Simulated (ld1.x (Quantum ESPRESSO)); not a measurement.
At: TM pseudisation with PBE, fully relativistic reference atom.

```
Element                 : At (Z = 85)
Generator               : ld1.x (Quantum ESPRESSO) 7.5
Type                    : norm-conserving Troullier–Martins (Kleinman–Bylander form)
Functional              : PBE
Relativity              : fully relativistic
Frozen core             : [Xe] 4f14
Valence charge          : 17
Reference configuration : 5d10 6s1.75 6p5.25
Partial waves           : 6s (bound): rc 1.85 bohr; 5d (bound): rc 1.80 bohr; 5f channel at 0.19 Ry: rc 2.00 bohr; 6p (bound): rc 1.95 bohr
Local potential         : the p channel
Core correction         : a·sin(br)/r model core inside 1.50 bohr
```

Open shells are filled in proportion to 2j + 1 (rel_dist='average').

Q: Does the generator finish with these settings?

A: Yes, a potential is produced.

Q: Estimate the cutoffs (Ry, on a coarse ladder) from which the occupation-weighted sum of valence levels, in a spherical-Bessel basis at the reference potential, stays within 10 and 1 mRy of its value at 400 Ry.

A: 70 Ry and 110 Ry.

Q: Does the potential have ghost states?

A: No extra level below or beside the all-electron valence levels (s, d3/2, d5/2, f5/2, f7/2, p1/2, p3/2 tested).

Q: Which valence shell sets the plane-wave cutoff?

A: 5d: its level needs 70 Ry to come within 1 mRy, against 40 Ry for 6s.

Q: Tests: 5d10 6s2 6p5; 5d10 6s2 6p4; 5d10 6s2 6p3; 5d10 6s2 6p4.5; 5d10 6s2 6p2; 5d10 6s1 6p6; 5d9 6s2 6p5. Which has the largest error in its energy relative to the reference configuration, and how large is it?

A: 5d10 6s2 6p2, with +733 meV (all-electron minus pseudo) on +54.43 eV.

Timing: the calculation behind this took 1.9 s of wall time on one thread (processor not recorded).
